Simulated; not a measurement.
Species: No XXXIV. Configuration: [Xe] 4f14 5d1. Calculated with a radial shooting solver on a logarithmic mesh with Libxc functionals: Dirac Kohn-Sham, PBE, spin-unpolarised, spherical densities, finite nucleus; open shells fill j = l - 1/2 first; Fermi nuclear charge, rms radius 5.9 fm (estimated from 0.836 A^(1/3) + 0.57 fm).

Unscreened Slater integrals over Kohn-Sham orbitals (hartree). Large and small components are both included. Empty in this configuration: 5d5/2.

integral,value
"F0(5d3/2,5d3/2)",1.4884
"F2(5d3/2,5d3/2)",0.78471
"F0(5d3/2,5p3/2)",1.5110
"F2(5d3/2,5p3/2)",0.80119
"G1(5d3/2,5p3/2)",1.0158
"G3(5d3/2,5p3/2)",0.65138
"F0(5d3/2,5p1/2)",1.5821
"G1(5d3/2,5p1/2)",0.98021
"F0(5d3/2,5s1/2)",1.5914
"G2(5d3/2,5s1/2)",0.75623
"F0(5d3/2,5d5/2)",1.4695
"F2(5d3/2,5d5/2)",0.77424
"G2(5d3/2,5d5/2)",0.77012
"G4(5d3/2,5d5/2)",0.53465
"F0(5p3/2,5p3/2)",1.5358
"F2(5p3/2,5p3/2)",0.82305
"F0(5p3/2,5p1/2)",1.6112
"G2(5p3/2,5p1/2)",0.78700
"F0(5p3/2,5s1/2)",1.6212
"G1(5p3/2,5s1/2)",1.0113
"F0(5p3/2,5d5/2)",1.4910
"F2(5p3/2,5d5/2)",0.78866
"G1(5p3/2,5d5/2)",0.99973
"G3(5p3/2,5d5/2)",0.63950
"F0(5p1/2,5p1/2)",1.7076
"F0(5p1/2,5s1/2)",1.7200
"G1(5p1/2,5s1/2)",1.1828
"F0(5p1/2,5d5/2)",1.5576
"G3(5p1/2,5d5/2)",0.58893
"F0(5s1/2,5s1/2)",1.7331
"F0(5s1/2,5d5/2)",1.5665
"G2(5s1/2,5d5/2)",0.70901
"F0(5d5/2,5d5/2)",1.4517
"F2(5d5/2,5d5/2)",0.76606
"F4(5d5/2,5d5/2)",0.53161

The run behind this took 0.16 s of wall time on one thread (processor not recorded).
